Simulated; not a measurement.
Ag2+, configuration [Kr] 4d9 (the NIST ground configuration). Calculated with a radial shooting solver on a logarithmic mesh with Libxc functionals: scalar-relativistic Kohn-Sham, AM05, spin-polarised, spherical densities, point nucleus; open shells are filled with parallel spins first (spin-orbit coupling, left out, can overturn this in heavy ions).

Radial electron density D(r) = 4 pi r^2 rho(r):

```
   r/bohr * D(r) (the largest magnitude, 76.1, reaches the edge; | marks zero)
 0.003507 |      *
 0.004018 |        *
 0.004603 |          *
 0.005232 |             *
 0.005994 |               *
 0.006812 |                  *
 0.007805 |                      *
 0.008942 |                         *
  0.01016 |                             *
  0.01164 |                                *
  0.01323 |                                    *
  0.01516 |                                       *
  0.01737 |                                         *
  0.01974 |                                          *
  0.02262 |                                          *
  0.02571 |                                          *
  0.02945 |                                        *
  0.03374 |                                      *
  0.03835 |                                     *
  0.04394 |                                    *
  0.04994 |                                     *
  0.05721 |                                        *
  0.06555 |                                             *
   0.0745 |                                                 *
  0.08535 |                                                     *
  0.09778 |                                                      *
   0.1111 |                                                    *
   0.1273 |                                                *
   0.1447 |                                          *
   0.1658 |                                     *
   0.1899 |                                    *
   0.2159 |                                     *
   0.2473 |                                         *
   0.2811 |                                           *
   0.3221 |                                          *
    0.369 |                                    *
   0.4194 |                           *
   0.4805 |                   *
   0.5461 |             *
   0.6256 |           *
   0.7168 |            *
   0.8146 |            *
   0.9333 |            *
    1.061 |           *
    1.215 |        *
    1.392 |      *
    1.582 |    *
    1.813 |  *
    2.061 | *
    2.361 |*
    2.705 *
    3.074 *
    3.522 *
    4.003 *
    4.586 *
```

D(r) has 4 maxima, at r = 0.0219, 0.0962, 0.288, 0.868 bohr, and minima at 0.0432, 0.188, 0.646 bohr, inside which lie 2.01, 11.17, 29.00 electrons.

Run time: the calculation behind this took 0.29 s of wall time on one thread (processor not recorded).
